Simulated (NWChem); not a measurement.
GaH₃OF₂; SMILES of its parts O.[F][GaH][F]

```xyz
7

Ga    -0.3339    -0.3459     0.0000
H     -0.7936    -1.8284     0.0000
F     -0.3692     0.6693    -1.4611
F     -0.3692     0.6693     1.4611
O      1.7730    -0.0678     0.0000
H      1.8031     0.5232    -0.7792
H      1.8031     0.5232     0.7792
```
Atoms are numbered in this order, from 1.

Program: NWChem. The geometry was optimised at B3LYP/6-31G* (spherical d).

Question: Taking PBE0/pcseg-2 as the yardstick, which of these has the fewest basis functions while keeping “highest occupied level (eV)” within 0.2 eV of it: PBE0/STO-3G; PBE0/def2-SVP; PBE0/pcseg-1; PBE0/aug-pcseg-1?

Answer: PBE0/pcseg-1 (a larger set in the list lies outside the tolerance).
```tsv
level	basis functions	highest occupied level (eV)
PBE0/STO-3G	36	-0.28
PBE0/pcseg-1	84	-9.75
PBE0/def2-SVP	89	-9.49
PBE0/aug-pcseg-1	132	-9.81
PBE0/pcseg-2	175	-9.74
```

The yardstick is one finite set, not the basis-set limit.
